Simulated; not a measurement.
Species: the thorium ion Th3+. Configuration: [Hg] 5f(5/2: 1, 7/2: 0) 6p(1/2: 1, 3/2: 4) 7s1 (not the ground configuration). Calculated with a radial shooting solver on a logarithmic mesh with Libxc functionals: Dirac Kohn-Sham, BLYP, spin-unpolarised, spherical densities, finite nucleus; Fermi nuclear charge, rms radius 5.7848 fm.

Radial electron density D(r) = 4 pi r^2 rho(r):

```
   r/bohr * D(r) (the largest magnitude, 173, reaches the edge; | marks zero)
 0.003091 |                        *
 0.003628 |                           *
 0.004223 |                               *
 0.004956 |                                   *
 0.005769 |                                      *
  0.00677 |                                         *
 0.007882 |                                          *
 0.009249 |                                           *
  0.01077 |                                          *
  0.01264 |                                         *
  0.01471 |                                       *
  0.01726 |                                      *
   0.0201 |                                      *
  0.02358 |                                        *
  0.02746 |                                           *
  0.03222 |                                                *
  0.03751 |                                                    *
  0.04402 |                                                      *
  0.05124 |                                                    *
  0.06013 |                                                *
     0.07 |                                            *
  0.08215 |                                            *
  0.09564 |                                               *
   0.1122 |                                                   *
   0.1307 |                                                   *
   0.1533 |                                             *
   0.1785 |                                    *
   0.2095 |                               *
   0.2439 |                                 *
   0.2862 |                                    *
   0.3331 |                                   *
   0.3909 |                            *
   0.4551 |                   *
   0.5341 |             *
   0.6218 |           *
   0.7296 |          *
   0.8494 |        *
   0.9968 |      *
     1.16 |    *
    1.362 |  *
    1.585 |  *
     1.86 | *
    2.166 |*
    2.542 |*
    2.959 *
    3.472 *
    4.042 *
    4.744 *
    5.522 *
     6.48 *
    7.544 *
    8.853 *
```

D(r) has 4 maxima, at r = 0.00918, 0.0433, 0.121, 0.303 bohr, and minima at 0.0187, 0.0771, 0.216 bohr, inside which lie 2.07, 10.97, 30.17 electrons.

Cost: the run behind this took 0.29 s on one thread (processor not recorded).
